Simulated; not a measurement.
One change: `[CH3][Ga]([F])[SiH3]` becomes `C[BH][Ga]([CH3])[F]`.

PBE0-D4/def2-TZVP geometries, multiplicity 1. Each molecule was computed in one conformer, which needn't be the lowest.

Scalar relativity is left out up to krypton.

| property | `[CH3][Ga]([F])[SiH3]` |
| --- | --- |
| LUMO energy (PBE/def2-TZVPP) / eV | -2.29 |
| HOMO–LUMO gap (ωB97M-V/def2-TZVPP) / eV | 9.93 |
| LUMO energy (ωB97M-V/def2-TZVPP) / eV | 0.20 |
| HOMO–LUMO gap (PBE0/def2-TZVPP) / eV | 6.16 |
| HOMO energy (ωB97M-V/def2-TZVPP) / eV | -9.73 |
| HOMO–LUMO gap (B3LYP/def2-TZVPP) / eV | 5.70 |

(1) What does the change do to each property? (Estimate.)

Results:

(1) The calculation gave: 
```tsv
property	`C[BH][Ga]([CH3])[F]`	shift
LUMO energy (PBE/def2-TZVPP) / eV	-2.88	-0.59
HOMO–LUMO gap (ωB97M-V/def2-TZVPP) / eV	9.41	-0.52
LUMO energy (ωB97M-V/def2-TZVPP) / eV	0.03	-0.17
HOMO–LUMO gap (PBE0/def2-TZVPP) / eV	5.33	-0.83
HOMO energy (ωB97M-V/def2-TZVPP) / eV	-9.37	0.36
HOMO–LUMO gap (B3LYP/def2-TZVPP) / eV	4.93	-0.77
```

With PBE0 the HOMO rises by 0.45 eV and the LUMO falls by 0.38 eV, so the gap narrows by about 0.83 eV. PBE moves the HOMO by 0.50 eV and ωB97M-V by 0.36 eV.

B3LYP here is the variant with VWN-RPA as its local correlation; programs differ in this.

Positive LUMOs are unbound, so they and the gaps depend on the basis.

Wall-clock times of runs on species here (10 to 12 atoms): PBE0-D4/def2-TZVPP single point (2 runs), 3.2 to 4.1 s each; B97M-V/def2-TZVPP single point, 9.5 s; wB97M-V/def2-TZVPP single point (2 runs), 12 to 16 s each; PBE0-D4/def2-TZVP relaxation (2 runs), 19 to 92 s each; PBE0-D4/def2-TZVP vibrational analysis, 2.2 min. They ran on 4 threads of Arm Neoverse V1 (where recorded). Some hosts were shared, and the program was a development build.
